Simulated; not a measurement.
A set of 12 reactions (redistribution), with CCSD(T)/CBS values in kJ/mol:

```tsv
reaction	ΔE
`COB(S)Cl` + `F[SiH](F)Br` → `COB(S)Br` + `F[SiH](F)Cl`	0.3
`BB(Cl)OC` + `C=C([SiH3])CC` → `BC(=C)CC` + `COB([SiH3])Cl`	-32.3
`[SiH3][S][GeH3]` + `OBOCO` → `O[SiH2][S][GeH3]` + `BOCO`	35.0
`[SiH3]O[SiH2]BS` + `CC[SeH]` → `SB[SiH2][SeH]` + `CCO[SiH3]`	83.0
`O=CSB[SiH3]` + `BOC` → `COB[SiH3]` + `BSC=O`	3.2
`[NH2][Al]([NH2])[Cl]` + `CN[SiH]([SiH3])Cl` → `[NH2][Al]([Cl])[Cl]` + `CN[SiH](N)[SiH3]`	-15.6
`O[SiH](O)N[SiH](F)F` + `C=C[SiH2][S][GeH3]` → `C=C[SiH2]S[SiH](F)F` + `O[SiH](O)[NH][GeH3]`	56.3
`[SiH3]O[SiH2]BS` + `N#C[SiH3]` → `[SiH3][SiH2]BS` + `N#CO[SiH3]`	223.5
`COB(S)Cl` + `F[CH2][GeH2][SH]` → `COB(S)S` + `F[CH2][GeH2][Cl]`	-1.8
`[SiH3][CH2][GeH2][Cl]` + `C[O][In]([NH2])[SH]` → `[NH2][In]([SH])[O][SiH3]` + `C[CH2][GeH2][Cl]`	-160.6
`[F][Zr]([F])([Cl])[Cl]` + `[OH][In]([SH])[Br]` → `[F][Zr]([SH])([Cl])[Cl]` + `[OH][In]([F])[Br]`	125.4
`N[Si@@H](F)O[Si@@H](N)F` + `C[Te]C` → `C[Te][SiH](N)F` + `CO[SiH](N)F`	147.7
```

Calculated with an electronic-structure code (gas phase, PBE0-D4/def2-TZVP geometries, no zero-point term in ΔE). CBS: MP2 limit from def2 TZ/QZ plus the TZ coupled-cluster correction, frozen cores. This one scheme is used for every species. DFT in def2-TZVPP. B3LYP here is the variant with VWN-RPA as its local correlation; programs differ in this. Elements past krypton have def2 core potentials. For Br, Ge, In, Se, Te, Zr outer-core shells are correlated without core-valence functions, which leaves a few kJ/mol of doubt a bond. Scalar relativity is left out up to krypton. One conformer a species, not always the lowest.

(1) Give the mean, mean absolute and largest difference (level minus CCSD(T)/CBS, kJ/mol) for: PBE-D4, r2SCAN-D4, PBE0-D4, B3LYP-D4, ωB97X-V, ωB97M-V, B2PLYP, PBE0, HF/def2-TZVPP, SCS-MP2/def2-TZVPP, CCSD/def2-TZVPP, SCS-MP2/def2-QZVPP, HF/CBS(def2), CCSD/CBS(def2). (Estimate.)

The largest T1 diagnostic in the set is 0.018, for `BSC=O` (customary mark 0.02).

CCSD(T)/CBS is a level of theory with its own doubt, and the functionals carry their triple-zeta basis error, so these figures describe this set and don't rank the functionals.

## Answers

(1) Computed: 
```
             level  mean  mean absolute  largest
            PBE-D4  -5.1           11.0    -49.5
         r2SCAN-D4  -1.9            5.1    -24.9
           PBE0-D4  -3.5            8.2    -37.5
          B3LYP-D4  -0.7            3.7    -14.6
           ωB97X-V  -1.2            4.9    -15.4
           ωB97M-V   0.4            3.0      8.0
            B2PLYP  -0.2            1.8     -5.6
              PBE0  -3.7            8.5    -38.5
     HF/def2-TZVPP   2.0            6.7     13.8
SCS-MP2/def2-TZVPP   1.2            2.8      9.3
   CCSD/def2-TZVPP   1.0            2.1      5.8
SCS-MP2/def2-QZVPP   1.2            3.3     13.0
      HF/CBS(def2)   2.4            7.3     16.7
    CCSD/CBS(def2)   0.9            1.7      4.2
```

Wall-clock times of runs on species here (5 to 15 atoms): PBE-D4/def2-TZVPP single point (46 runs), 0.7 to 12 s each on 2 to 4 threads, plus one NVIDIA H100 GPU for 5 of the runs; r2SCAN-D4/def2-TZVPP single point (46 runs), 1.4 to 23 s each on 2 to 4 threads, plus one NVIDIA H100 GPU for 5 of the runs; wB97X-V/def2-TZVPP single point (46 runs), 2.1 to 36 s each on 2 to 4 threads, plus one NVIDIA H100 GPU for 5 of the runs; MP2/def2-QZVPP single point (42 runs), 3.9 to 42 s each on 2 to 4 threads, plus one NVIDIA H100 GPU for 8 of the runs; PBE0-D4/def2-TZVP relaxation (46 runs), 4.7 s to 4 min each on 2 to 4 threads, plus one NVIDIA H100 GPU for 11 of the runs; PBE0-D4/def2-TZVP vibrational analysis (26 runs), 17 s to 6.7 min each on 2 to 4 threads, plus one NVIDIA H100 GPU for one of the runs. They ran on various AMD EPYC, Arm Neoverse and Intel Xeon processors (where recorded). Some hosts and some GPUs were shared, and the program was a development build.
